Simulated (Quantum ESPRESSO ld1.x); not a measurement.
Values are calculated unless marked as measured or tabulated.
Pa26+, 65 electrons, occupied as [Kr] 4d10 4f14 5s2 5p3.

Code: ld1.x of Quantum ESPRESSO 7.5. Model: scalar-relativistic Kohn-Sham, LDA (Slater exchange, VWN5 correlation), spin-polarised, spherical densities, point nucleus; open shells are filled with parallel spins first.

Energy parts (eV):
total: -732426.1
kinetic: 859542.1
electron-nucleus: -1808330.6
Hartree: 227871.9
exchange-correlation: -11509.5

Orbitals (lengths in bohr, moments of r in powers of bohr; <r^-3> diverges for s and p1/2):
| orbital | occ. | eigenvalue (eV) | <r^2> | <r^-3> |
|---|---|---|---|---|
| 1s up | 1 | -113659 | 0.0002697 | - |
| 1s down | 1 | -113658 | 0.0002697 | - |
| 2s up | 1 | -21716.1 | 0.004036 | - |
| 2s down | 1 | -21715.5 | 0.004036 | - |
| 2p up | 3 | -18218.4 | 0.003590 | 45370 |
| 2p down | 3 | -18217.6 | 0.003590 | 45370 |
| 3s up | 1 | -5954.22 | 0.02582 | - |
| 3s down | 1 | -5953.56 | 0.02582 | - |
| 3p up | 3 | -4980.50 | 0.02757 | 10980 |
| 3p down | 3 | -4979.78 | 0.02757 | 10980 |
| 3d up | 5 | -4125.35 | 0.02291 | 1234 |
| 3d down | 5 | -4124.66 | 0.02290 | 1234 |
| 4s up | 1 | -1982.41 | 0.1185 | - |
| 4s down | 1 | -1981.31 | 0.1184 | - |
| 4p up | 3 | -1661.79 | 0.1373 | 2920 |
| 4p down | 3 | -1660.55 | 0.1371 | 2922 |
| 4d up | 5 | -1336.15 | 0.1482 | 300.7 |
| 4d down | 5 | -1334.73 | 0.1478 | 301.3 |
| 4f up | 7 | -990.111 | 0.1437 | 68.09 |
| 4f down | 7 | -988.606 | 0.1430 | 68.32 |
| 5s up | 1 | -890.180 | 0.4513 | - |
| 5s down | 1 | -884.027 | 0.4497 | - |
| 5p up | 3 | -777.218 | 0.5333 | 876.4 |
| 5p down | 0 | -770.618 | 0.5327 | 880.7 |

The highest occupied level is 5p up at -777.22 eV. The density falls to 0.001 e/bohr^3 at r = 1.50 bohr. For comparison, the ionisation energy in NIST's Atomic Spectra Database is 790 eV (theoretical). In exact Kohn-Sham theory the highest level is minus the ionisation energy, but local and semilocal functionals leave it too shallow, through self-interaction and a potential that decays too fast; potentials with the right tail come closer.

Beside tabulated values, note that scalar-relativistic runs lack spin-orbit coupling.

The run behind this needed 0.78 s on one thread (processor not recorded).
